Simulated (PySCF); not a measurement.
C4H8BN, SMILES CC1=CCB1N. Atoms are numbered in the order given.

```xyz
14

C     -0.7754     2.0475     0.0000
C     -0.0137     0.7627     0.0000
C      1.3217     0.5208     0.0000
C      1.3585    -1.0080     0.0000
B     -0.2429    -0.7881     0.0000
N     -1.3430    -1.6426     0.0000
H     -1.4339     2.1208    -0.8831
H     -0.1103     2.9269     0.0000
H     -1.4339     2.1208     0.8831
H      2.1648     1.2299     0.0000
H      1.8199    -1.4659    -0.8936
H      1.8199    -1.4659     0.8936
H     -1.2560    -2.6519     0.0000
H     -2.3015    -1.3139     0.0000
```

Geometry: B3LYP-D3(BJ)/def2-SVP. The structure was generated by enumeration, and PubChem lists no compound with its InChIKey, so it may never have been made. One conformer was computed; it need not be the lowest.

Two levels are set side by side: PBE/pcSseg-1 (PySCF) and PBE0/pcSseg-1 (PySCF). GIAO shifts against BF3 (¹¹B), NH3 (¹⁵N), TMS (¹H), TMS (¹³C) at the same level; non-relativistic, no solvent, atoms listed together averaged. Differences are taken from unrounded values.

```csv
quantity,PBE0
δ(¹³C) of C1 (ppm),19.1
δ(¹³C) of C2 (ppm),159.3
δ(¹³C) of C3 (ppm),168.2
δ(¹³C) of C4 (ppm),21.8
δ(¹¹B) of B5 (ppm),27.9
δ(¹⁵N) of N6 (ppm),91.1
δ(¹H) of H10 (ppm),8.02
"δ(¹H) of H11, H12 (ppm)",1.64
```

Q: What does PBE give, and how far is it from PBE0? (Estimate from the structure and the level; the computed values follow.)

A: 
```tsv
quantity	PBE	PBE minus PBE0
δ(¹³C) of C1 (ppm)	19.7	0.5
δ(¹³C) of C2 (ppm)	157.5	-1.8
δ(¹³C) of C3 (ppm)	165.6	-2.6
δ(¹³C) of C4 (ppm)	23.2	1.4
δ(¹¹B) of B5 (ppm)	26.8	-1.1
δ(¹⁵N) of N6 (ppm)	97.3	6.2
δ(¹H) of H10 (ppm)	8.00	-0.02
δ(¹H) of H11, H12 (ppm)	1.69	0.05
```

Rough cost on one machine, each run with all the roots and properties that it gave: PBE0 against PBE within a factor of 2.
